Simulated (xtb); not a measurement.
CH$_{4}$N (SMILES C[NH]), doublet, from a rough starting geometry.

Here is a job for xtb.
```
$ xtb mol.xyz --gfn 2 --uhf 1 --opt vtight --json

# file mol.xyz
6

C      0.04905555     0.34487070     0.14762053
N      0.05585550    -1.11663280     0.12297118
H     -0.91622510     0.85621997     0.15473933
H     -0.43624513    -1.46777376    -0.62984289
H      0.62604628     0.71605213     1.01072403
H      0.61842620     0.71969386    -0.74427429
```

### Question
Give the dipole moment at the level GFN2-xTB (xtb).

### Answer
2.53 D

### Question
Predict the total energy at the end of the optimisation from GFN2-xTB.

### Answer
-6.9948 Eh
